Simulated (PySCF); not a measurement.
**Ionisation energy of Np³⁺ by level of theory**

Np³⁺ [Rn] 5f4 [5f5/2^4, M_J = 4] → Np⁴⁺ [Rn] 5f3 [5f5/2^3, M_J = 9/2], as a difference of total energies. All numbers are calculated (PySCF 2.14, the two-component X2C-1e Hamiltonian, in dyall-v2z). Correlated levels: [Kr] 4d10 4f14 frozen; the 180 highest virtual spinors dropped. "Screened" scales the spin-orbit matrix elements by Boettger's factors to mimic the two-electron term; Breit and QED terms are absent.

| method | ionisation energy (eV) |
| --- | --- |
| GHF (spin-free) | 32.440 |
| GMP2 (spin-free) | 33.867 |
| GHF (screened spin-orbit) | 32.064 |
| GMP2 (screened spin-orbit) | 33.525 |

How much does correlation contribute at GMP2 (screened spin-orbit)?

33.525 − (32.064) = 1.461 eV, measured against GHF (screened spin-orbit).

The spin-free rows relax to the high-spin LS determinant and lack the spin-orbit shift.

The labels give the starting determinants; with spin-orbit coupling the two ends relaxed to ⟨J²⟩ = 22.40, ⟨L²⟩ = 41.12, ⟨S²⟩ = 5.99 and ⟨J²⟩ = 25.66, ⟨L²⟩ = 40.46, ⟨S²⟩ = 3.70.

The determinant of Np³⁺ and of Np⁴⁺ mixes levels of different J (the jj label is only the starting occupation), so the difference between spin-free and spin-orbit rows is not the physical spin-orbit shift.

For comparison: 33.8 ± 0.4 eV (semi-empirical (NIST evaluation); NIST Atomic Spectra Database, ionization energies).
